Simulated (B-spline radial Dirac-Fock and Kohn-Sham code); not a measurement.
**Form factor and incoherent scattering function of Ir¹⁶⁺**

System: iridium as Ir¹⁶⁺, [Kr] 4d10 4f13 5s2.

Input file task.json (cfg lists n, l and occupation; rrms is the nuclear radius in fm):

```json
{"items": [{
  "Z": 77,
  "q": 16,
  "cfg": [[1, 0, 2], [2, 0, 2], [2, 1, 6], [3, 0, 2], [3, 1, 6], [3, 2, 10], [4, 0, 2], [4, 1, 6], [4, 2, 10], [4, 3, 13], [5, 0, 2]],
  "A": 193,
  "rrms": 5.4032,
  "do": ["scatter"],
  "s": [0.0, 0.05, 0.06, 0.08, 0.1, 0.12, 0.14, 0.17, 0.21, 0.26, 0.32, 0.39, 0.48, 0.59, 0.72, 0.88, 1.08, 1.33, 1.62, 1.99, 2.44, 2.98, 3.65],
  "pz": [0, 0.1, 0.2, 0.3, 0.4, 0.5, 0.6, 0.8, 1.0, 1.2, 1.4, 1.6, 1.8, 2.0, 2.5, 3.0, 4.0, 5.0, 7.0, 10.0, 15.0, 20.0, 30.0, 40.0, 60.0, 100.0],
  "hv_scatter": [1000, 2000, 8047.8, 10000, 30000, 50000, 200000, 500000]
}]}
```

Launch: `python xray_run.py task.json out`

Model: Dirac-Fock densities. Program: a B-spline atomic structure program. f₀ is the Fourier transform of the spherical electron density, S the Waller-Hartree incoherent function, and s = sin θ/λ.

```
s (Å⁻¹)      f₀       S
      0  61.000   0.000
   0.05  60.806   0.186
   0.06  60.721   0.266
   0.08  60.506   0.469
    0.1  60.231   0.726
   0.12  59.898   1.031
   0.14  59.510   1.382
   0.17  58.826   1.984
   0.21  57.741   2.902
   0.26  56.136   4.182
   0.32  53.911   5.822
   0.39  51.016   7.771
   0.48  47.031  10.221
   0.59  42.100  13.085
   0.72  36.618  16.319
   0.88  30.803  20.062
   1.08  25.187  24.252
   1.33  20.437  28.786
   1.62  17.100  33.367
   1.99  14.491  38.224
   2.44  12.036  42.580
   2.98   9.417  46.181
   3.65   7.014  49.309
```

f₀ starts at the number of electrons, 61, and has fallen to half at s ≈ 0.89 Å⁻¹. The sum of ⟨r²⟩ over the electrons is 10.56 bohr².

Values without a named source are computed, but for edge energies of neutral atoms, which are taken from tables.
